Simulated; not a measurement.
Consider the ligand exchange at a Zn–F bond: `[F][Zn-]1[O]C(C(F)(F)F)=CC(C(F)(F)F)=[O+]1` + HCl → `FC(F)(F)C1=CC(C(F)(F)F)=[O+][Zn-]([Cl])[O]1` + H–F.

Program: an electronic-structure code. Geometries: PBE0-D4/def2-TZVP. ΔE: electronic, gas phase. CCSD(T)/CBS is the MP2 limit (def2-TZVPP, def2-QZVPP) plus CCSD(T) − MP2 in def2-TZVPP, frozen cores. This one scheme is used for every species. Functionals use def2-TZVPP. B3LYP here is the variant with VWN-RPA as its local correlation; programs differ in this. Scalar relativity is left out up to krypton.

Q: Is it downhill or uphill in electronic energy at CCSD(T)/CBS, and by how much? (Estimate.)

A: The calculation gave: Downhill: ΔE = -69.9 kJ/mol.

Q: What do these levels give: revPBE-D4, ωB97X-V, PBE-QIDH, PBE, BLYP, r2SCAN, B3LYP, r2SCANh, HF/def2-SVP, MP2/def2-SVP, MP2/def2-QZVPP, MP2/CBS(def2)? (Estimate.)

A: Computed: revPBE-D4 -65.1, ωB97X-V -65.0, PBE-QIDH -74.4, PBE -62.3, BLYP -53.2, r2SCAN -65.9, B3LYP -61.3, r2SCANh -69.0, HF/def2-SVP -69.4, MP2/def2-SVP -58.8, MP2/def2-QZVPP -71.6, MP2/CBS(def2) -74.1 kJ/mol.

Largest T1 diagnostic among the species: 0.016.

From PBE to PBE0 (25 % exact exchange), in def2-TZVPP and without D4, ΔE moves by −8.8 kJ/mol. At CCSD(T), def2-SVP lies +14.6 kJ/mol from the extrapolated value and def2-TZVPP +2.8 kJ/mol. The D4 term adds −4.1 kJ/mol with B3LYP and −2.4 kJ/mol with PBE0; it sums over pairs of atoms, weighted by their polarisabilities, and B3LYP, whose exchange is more repulsive, gets the larger term.

Wall times of runs on species here (2 to 16 atoms): CCSD(T)/def2-SVP single point (2 runs), 0.1 to 0.15 s each on 2 threads; PBE0-D4/def2-TZVP vibrational analysis (4 runs), 1.2 s to 2.5 min each on 2 to 11 threads, plus one NVIDIA H100 GPU for 2 of the runs. The processor was AMD EPYC 7R13 (where recorded). Some hosts were shared, and the program was a development build.
